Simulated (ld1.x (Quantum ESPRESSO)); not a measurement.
**Building the ultrasoft potential for carbon (PBE, non-relativistic).**

| Property | Result |
| --- | --- |
| Element | C (Z = 6) |
| Generator | ld1.x (Quantum ESPRESSO) 7.5 |
| Type | ultrasoft |
| Functional | PBE |
| Relativity | non-relativistic |
| Frozen core | [He] |
| Valence charge | 4 |
| Reference configuration | 2s2 2p2 |
| Partial waves | 2s (bound): rcut 0.80, rcutus 0.90 bohr; 2s channel at -0.1 Ry: rcut 0.80, rcutus 0.90 bohr; 2p (bound): rcut 2.00, rcutus 2.50 bohr; 2p channel at 4.35 Ry: rcut 2.00, rcutus 2.50 bohr; 3d channel at -0.2 Ry: rcut 1.95, rcutus 2.40 bohr; 3d channel at 1.1 Ry: rcut 1.95, rcutus 2.40 bohr |
| Local potential | all-electron potential smoothed inside 2.05 bohr (lloc = -2) |
| Core correction | a·sin(br)/r model core inside 0.90 bohr |
| Augmentation charge | built from norm-conserving waves at rcut, not smoothed further |

All-electron outer shells of the reference configuration (PBE, non-relativistic, ld1.x):

```json
{"shell": "2s", "level (eV)": "-13.74", "outermost node (bohr)": "0.38", "outermost maximum (bohr)": "1.22"}
{"shell": "2p", "level (eV)": "-5.29", "outermost node (bohr)": "–", "outermost maximum (bohr)": "1.20"}
```

Calculated quality:

| Property | Result |
| --- | --- |
| Configuration tests | test run stopped at test 1 of 7 (negative rho) |
| Lowest eigenvalue of the overlap operator | -2059.42 (p channel); it is negative, so in a basis up to 400 Ry S is not positive definite and the file is unfit for use |

The ghost test of this file was not conclusive. Its overlap operator is not positive definite in a basis up to 400 Ry (lowest eigenvalue s -66.52, p -2059.42), so the file is unfit for use: the generalised eigenproblem breaks down once the basis is large enough, and its test numbers describe a broken file.

Generation and tests took about 0.47 s on one core of a shared server CPU.
